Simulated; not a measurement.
The structure below was handed to an optimiser as a first guess. Al(Et)3 (intended: SMILES C[CH2][Al]([CH2]C)[CH2]C), positions of Al1 and C16 exchanged; pre-relaxed with GFN2-xTB. The geometry shown is the pre-relaxed one.

```xyz
22

Al    -0.4828     1.3700     1.7732
C     -0.5405     0.7240    -0.9064
C     -0.3562    -0.0465    -2.2097
H     -0.4253     1.7971    -1.1087
H     -1.5753     0.5917    -0.5541
H     -0.5315    -1.1097    -2.0655
H      0.6501     0.0884    -2.5980
H     -1.0591     0.3126    -2.9592
C      0.3728    -1.1307     0.6146
C     -1.0112    -1.5864     1.0496
H      1.0693    -1.2911     1.4450
H      0.7202    -1.7462    -0.2200
H     -1.7049    -1.6259     0.2137
H     -1.4120    -0.8718     1.7890
H     -0.9778    -2.5692     1.5151
C      0.4170     0.3681     0.2508
C      1.8667     0.7218    -0.1173
H      0.0272     1.3566     3.2393
H     -1.7498     2.2119     1.4607
H      2.2580     0.0569    -0.8890
H      2.5115     0.6311     0.7572
H      1.9334     1.7469    -0.4801
```
Charge 0, spin multiplicity 1.

Calculation: PBE0/def2-SVP, restricted.

After 16 energy evaluations the energy has fallen by 17.82 kJ/mol and it keeps the bonding that the shown geometry already has (SMILES CC[C](C)([AlH2])CC), which is not the intended one. The end point (C1): minimum.

Final geometry:
```xyz
22

Al    -0.3581     1.3786     1.8017
C     -0.5818     0.6793    -1.0084
C     -0.2682    -0.0981    -2.2842
H     -0.5287     1.7605    -1.2320
H     -1.6403     0.5036    -0.7442
H     -0.3886    -1.1844    -2.1475
H      0.7608     0.0778    -2.6339
H     -0.9448     0.2026    -3.0991
C      0.2926    -1.0899     0.6348
C     -1.0695    -1.5882     1.1013
H      1.0229    -1.2357     1.4513
H      0.6540    -1.7345    -0.1900
H     -1.8272    -1.5420     0.3043
H     -1.4611    -0.9907     1.9518
H     -1.0260    -2.6279     1.4593
C      0.3206     0.3905     0.2100
C      1.7709     0.8079    -0.0669
H      0.3661     1.1469     3.2075
H     -1.5829     2.4009     1.7159
H      2.2362     0.1847    -0.8532
H      2.4077     0.7027     0.8281
H      1.8454     1.8552    -0.4069
```

Another start of this set ends 63.1 kJ/mol lower at this level (the intended structure, SMILES C[CH2][Al]([CH2]C)[CH2]C; C1). The multiplicity was held at 1; other spin states were not compared, and one may lie lower. Bonds are judged by distance (1.2 times the sum of covalent radii, 1.32 for bridging hydrogen, 1.5 where pieces are held stiffly; atoms across a flat four-ring of two O, N, S or halogen bridges, and doubly bridged s-block atoms, are not joined).
